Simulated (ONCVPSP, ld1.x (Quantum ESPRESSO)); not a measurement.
**Hardness and transferability of assorted potentials**

Generated with ld1.x 7.5 (TM, RRKJ, ultrasoft, PAW), atompaw 4.2 or ONCVPSP 4.0.1. The cutoff is in Ry: for ld1.x and atompaw files where the sum of valence levels is converged to 10 mRy in a Bessel basis, for ONCV files where the hardest occupied wave has 1 mHa per electron of residual kinetic energy. The error is the largest all-electron minus pseudo excitation energy over each file’s own four to seven test configurations (ionisations up to +4, promotions, holes and added fractions of an electron), all of which were solved. The labels leave out finer settings (local radius, basis sizes, second energies), which also bear on the numbers. Spin-polarised tests are not counted. The rows are a selection from randomly drawn settings: files with unsolved tests, undetermined cutoffs or missed reference levels are left out.

A true bound ghost makes a file unfit for plane-wave use even where its test errors are small: the radial tests pick states by their node count and pass the ghost by.

```tsv
element	potential	cutoff (Ry)	largest error (meV)	bound ghosts
Cr	ONCV, PBE, scalar-relativistic, rc 1.25/1.50/1.55 (spd), local smoothed, core correction yes, reference 3s2 3p6 3d4, qcut 9.8/10.8/9.5, projectors 2/3/3	73	+54	none
Mo	ultrasoft, PBE, fully relativistic, rc 2.80/4.80/1.80 (spd), local smoothed, core correction no, reference 4d5 5s1 5p0	30	+77	none
Tc	ONCV, LDA (Perdew-Wang 92), scalar-relativistic, rc 1.55/1.55/2.25 (spd), local smoothed, core correction yes, reference 4s2 4p6 4d5 5s2, qcut 7.2/9.6/7.7, projectors 2/2/2	58	-5.2	none
Pt	ONCV, Wu-Cohen, scalar-relativistic, rc 1.50/1.50/1.90/2.00 (spdf), local smoothed, core correction no, reference 5s2 5p6 5d8, qcut 7.2/11/8.3/5, projectors 3/2/2/1	69	-8.7	none
Cm	ONCV, LDA (Perdew-Zunger), scalar-relativistic, rc 2.55/2.25/2.45/1.35 (spdf), local smoothed, core correction yes, reference 5f7 6s2 6p6 6d1 7s1.5, qcut 4.8/7.1/4.6/11.4, projectors 2/3/3/2	110	+38	s
```

Fill in the row for Th: ONCV, PBE, scalar-relativistic, rc 2.45/1.95/4.00/3.85 (spdf), local smoothed, core correction no, reference 6s2 6p6 6d3 7s1, qcut 4.8/4.6/3.4/3.3, projectors 2/2/3/2.

cutoff 21 Ry, largest error +593 meV, bound ghosts: none.

Fill in the row for W: ONCV, revPBE, scalar-relativistic, rc 2.70/2.65/2.65 (spd), local p, core correction no, reference 5d4 6s2, qcut 2.8/3.5/6.3, projectors 2/0/2.

cutoff 25 Ry, largest error +32 meV, bound ghosts: none.

Run times: 7 timed runs behind this took 3.9 to 8.5 s of wall time each (median 5.8 s), on one thread (processor not recorded).
